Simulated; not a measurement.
Calculated with an electronic-structure code (gas phase, PBE0-D4/def2-TZVP geometries, no zero-point term in ΔE). CBS: MP2 limit from def2 TZ/QZ plus the TZ coupled-cluster correction, frozen cores. This one scheme is used for every species. Functionals use def2-TZVPP. B3LYP here is the variant with VWN-RPA as its local correlation; programs differ in this. HSE06 is defined as in plane-wave codes. One conformer a species, not always the lowest.

Consider the ligand exchange at the Si–N bond: `C=C=N[SiH](F)F` + NH₃ → `N[SiH](F)F` + `C=C=N`.

```
             level  ΔE (kcal/mol)  difference from CCSD(T)/CBS
       LDA (SPW92)           -1.0                         -1.4
            PBE-D4            0.3                         -0.1
         revPBE-D4            0.7                          0.3
           BLYP-D4            1.0                          0.6
         r2SCAN-D4            0.6                          0.2
            B97M-V            1.0                          0.6
           PBE0-D4            0.4                          0.0
        r2SCANh-D4            0.6                          0.2
        r2SCAN0-D4            0.5                          0.1
          HSE06-D4            0.4                          0.0
          BHLYP-D4            1.0                          0.6
      CAM-B3LYP-D4            0.2                         -0.2
           ωB97X-V            0.0                         -0.4
           ωB97M-V           -0.1                         -0.5
            B2PLYP            0.5                          0.1
          PBE-QIDH            0.5                          0.1
               PBE           -0.2                         -0.6
            revPBE            0.1                         -0.3
              BLYP            0.1                         -0.3
            r2SCAN            0.4                          0.0
             B3LYP            0.1                         -0.3
           r2SCANh            0.4                          0.0
             HSE06            0.0                         -0.4
             BHLYP            0.3                         -0.1
         CAM-B3LYP           -0.3                         -0.7
           LC-ωPBE           -0.8                         -1.2
RPA@PBE/def2-TZVPP            0.3                         -0.1
       HF/def2-SVP           -0.3                         -0.7
      MP2/def2-SVP           -0.2                         -0.6
     CCSD/def2-SVP           -1.3                         -1.7
  CCSD(T)/def2-SVP           -1.0                         -1.4
     HF/def2-TZVPP            0.8                          0.4
SCS-MP2/def2-TZVPP            0.9                          0.5
   CCSD/def2-TZVPP            0.0                         -0.4
CCSD(T)/def2-TZVPP            0.2                         -0.2
     HF/def2-QZVPP            1.0                          0.6
    MP2/def2-QZVPP            1.4                          1.0
      HF/CBS(def2)            1.0                          0.6
     MP2/CBS(def2)            1.3                          0.9
    CCSD/CBS(def2)            0.2                         -0.2
       CCSD(T)/CBS            0.4                            0
```

Q: What do rigid-rotor, harmonic-oscillator terms from PBE0-D4/def2-TZVP frequencies (298.15 K, 1 bar) make of the CCSD(T)/CBS value? (Best estimate.)

A: Computed: ΔZPE = +0.1 kcal/mol, ΔH = -0.1 kcal/mol, ΔS = 10 J/(mol·K), ΔG = -0.8 kcal/mol. Modes under 50 cm⁻¹ make the entropy rough.

Largest T1 diagnostic among the species: 0.015.

The D4 term adds +0.7 kcal/mol with B3LYP and +0.5 kcal/mol with PBE0; it sums over pairs of atoms, weighted by their polarisabilities, and B3LYP, whose exchange is more repulsive, gets the larger term. At CCSD(T), def2-SVP lies −1.4 kcal/mol from the extrapolated value and def2-TZVPP −0.1 kcal/mol.

CCSD(T)/CBS has its own doubt, a few kJ/mol and more with outer-core shells, so smaller differences from it don't rank the levels.

Wall times of runs on species here (4 to 9 atoms): BLYP-D4/def2-TZVPP single point (4 runs), 0.46 to 1.6 s each; LC-wPBE/def2-TZVPP single point (4 runs), 0.65 to 3.3 s each; CCSD(T)/def2-SVP single point (4 runs), 0.4 to 3.3 s each; B97M-V/def2-TZVPP single point (4 runs), 1.2 to 6.5 s each; wB97M-V/def2-TZVPP single point (4 runs), 1.9 to 11 s each; PBE0-D4/def2-TZVP vibrational analysis (4 runs), 7.5 to 80 s each. They ran on 2 to 4 threads of various AMD EPYC and Arm Neoverse processors (where recorded). Some hosts were shared, and the program was a development build.
